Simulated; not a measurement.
The structure below was handed to an optimiser as a first guess. [H11Si5]+ (intended: bonds 11 H–Si, 4 Si–Si), torsions set: Si3-Si2-Si4-H11 = 180 deg, Si3-Si2-Si5-H14 = 90 deg.

```xyz
16

Si    -1.1268    -0.0213     2.0117
Si     0.0281    -0.0166    -0.0177
Si    -0.0351     2.2893    -0.6968
Si    -1.2349    -1.4278    -1.5072
Si     2.2222    -0.8420     0.5246
H     -0.8066     0.6552     3.2784
H     -2.3781    -0.6850     2.4059
H      0.6071     3.1281     0.3103
H      0.6535     2.3951    -1.9783
H     -1.4401     2.6720    -0.8299
H     -1.1332    -2.7954    -1.0105
H     -2.6276    -0.9939    -1.5420
H     -0.6570    -1.3306    -2.8459
H      2.4764    -0.6232     1.9483
H      2.2456    -2.2715     0.2328
H      3.2065    -0.1328    -0.2835
```
Charge +1, spin multiplicity 1.

Q: Does this structure survive relaxation with B3LYP (VWN5)/def2-TZVP, restricted as run, and what comes out?

A: After 39 energy evaluations the energy has fallen by 69.0 kJ/mol and it rearranges. Against the intended bonding: No longer counted as bonds: Si2–Si3 (2.40 → 2.72 Å). Newly counted as bonds: Si1–Si3 (3.72 → 2.32 Å), Si2–H9 (3.17 → 1.70 Å). The end point (Cs): minimum.

Final geometry:
```xyz
16

Si    -1.1506     0.4650     1.7968
Si     0.0796    -0.4281     0.0009
Si    -0.6039     2.1857     0.3357
Si    -1.1547    -1.4429    -1.7603
Si     2.4036    -0.7910     0.3504
H     -0.4514     0.5188     3.0909
H     -2.5820     0.1239     1.8289
H      0.5449     3.0702     0.5994
H      0.1925     1.1243    -0.6710
H     -1.5750     2.6742    -0.6594
H     -1.3382    -2.8419    -1.3232
H     -2.4394    -0.7211    -1.8625
H     -0.3516    -1.3366    -2.9938
H      2.8690     0.2445     1.2953
H      2.4804    -2.1467     0.9318
H      3.0767    -0.6987    -0.9597
```

Bonds are judged by distance (1.2 times the sum of covalent radii, 1.32 for bridging hydrogen, 1.5 where pieces are held stiffly; atoms across a flat four-ring of two O, N, S or halogen bridges, and doubly bridged s-block atoms, are not joined).
